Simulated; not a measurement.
Results of a calculation; reference values are marked as such.
Ionisation ladder of chromium, from Cr I to Cr XXII. Each ion is in the ground configuration listed by NIST, and IE = E(next ion) - E(this ion). Level of theory: scalar-relativistic Kohn-Sham, LDA (Slater exchange, VWN5 correlation), spin-polarised, spherical densities, finite nucleus; open shells are filled with parallel spins first; Fermi nuclear charge, rms radius 3.6452 fm (a radial shooting solver on a logarithmic mesh with Libxc functionals).

| species | configuration | E (hartree) | IE, Delta-SCF (eV) | -e(HOMO) (eV) | HOMO | <r> HOMO (bohr) | IE, NIST (eV) | kind | error (eV) |
|---|---|---|---|---|---|---|---|---|---|
| Cr I | [Ar] 3d5 4s1 | -1048.67540 | 7.598 | 3.890 | 3d up | 1.47 | 6.767 | exp. | +0.831 |
| Cr II | [Ar] 3d5 | -1048.39618 | 17.456 | 11.126 | 3d up | 1.38 | 16.486 | exp. | +0.970 |
| Cr III | [Ar] 3d4 | -1047.75469 | 32.268 | 24.359 | 3d up | 1.21 | 30.96 | exp. | +1.309 |
| Cr IV | [Ar] 3d3 | -1046.56887 | 49.778 | 40.621 | 3d up | 1.10 | 49.16 | semi-emp. | +0.618 |
| Cr V | [Ar] 3d2 | -1044.73957 | 69.509 | 59.304 | 3d up | 1.01 | 69.46 | semi-emp. | +0.049 |
| Cr VI | [Ar] 3d1 | -1042.18517 | 91.158 | 80.037 | 3d up | 0.949 | 90.635 | exp. | +0.523 |
| Cr VII | [Ar] | -1038.83518 | 160.53 | 148.58 | 3p | 0.872 | 160.3 | semi-emp. | +0.2 |
| Cr VIII | [Ne] 3s2 3p5 | -1032.93580 | 184.88 | 172.64 | 3p down | 0.851 | 184.8 | semi-emp. | +0.1 |
| Cr IX | [Ne] 3s2 3p4 | -1026.14153 | 209.63 | 197.25 | 3p down | 0.832 | 209.5 | semi-emp. | +0.1 |
| Cr X | [Ne] 3s2 3p3 | -1018.43781 | 242.66 | 229.21 | 3p up | 0.808 | 244.5 | semi-emp. | -1.8 |
| Cr XI | [Ne] 3s2 3p2 | -1009.52015 | 269.96 | 256.27 | 3p up | 0.791 | 270.8 | semi-emp. | -0.8 |
| Cr XII | [Ne] 3s2 3p1 | -999.59936 | 297.50 | 283.76 | 3p up | 0.774 | 297 | semi-emp. | +0.8 |
| Cr XIII | [Ne] 3s2 | -988.66634 | 354.31 | 341.48 | 3s | 0.762 | 354.7 | semi-emp. | -0.4 |
| Cr XIV | [Ne] 3s1 | -975.64584 | 385.34 | 372.54 | 3s up | 0.749 | 384.16 | semi-emp. | +1.2 |
| Cr XV | [Ne] | -961.48491 | 1013.5 | 971.63 | 2p | 0.255 | 1011.6 | semi-emp. | +1.9 |
| Cr XVI | [He] 2s2 2p5 | -924.23934 | 1098.3 | 1055.9 | 2p down | 0.250 | 1097 | semi-emp. | +1.1 |
| Cr XVII | [He] 2s2 2p4 | -883.87687 | 1183.3 | 1141.1 | 2p down | 0.245 | 1188 | semi-emp. | -4.7 |
| Cr XVIII | [He] 2s2 2p3 | -840.39134 | 1301.5 | 1255.2 | 2p up | 0.238 | 1295 | semi-emp. | +6.7 |
| Cr XIX | [He] 2s2 2p2 | -792.56226 | 1395.1 | 1348.3 | 2p up | 0.234 | 1395 | semi-emp. | +0.6 |
| Cr XX | [He] 2s2 2p1 | -741.29298 | 1488.6 | 1442.2 | 2p up | 0.230 | 1495 | semi-emp. | -6.5 |
| Cr XXI | [He] 2s2 | -686.58950 | 1628.1 | 1592.7 | 2s | 0.264 | 1634.1 | semi-emp. | -6.0 |
| Cr XXII | [He] 2s1 | -626.75830 | 1719.6 | 1684.2 | 2s up | 0.261 | 1721.2 | theory | -1.6 |

Reference values: NIST Atomic Spectra Database (exp. = measured, semi-emp. = semi-empirical, theory = theoretical value adopted there). Errors are taken from the NIST values before rounding. The ionisation energy per charge of the ion left behind rises most, in proportion, at Cr XV ([Ne]), from 27.524 to 67.567 eV. Against the entries that are not theoretical the mean signed error is +1.1 % and the largest +12.3 %. Open shells are spherical and high-spin; term and fine-structure splittings are not resolved.

Timing: 23 timed runs behind this took 0.03 to 2.8 s of wall time each (median 0.08 s), on one thread (processor not recorded).
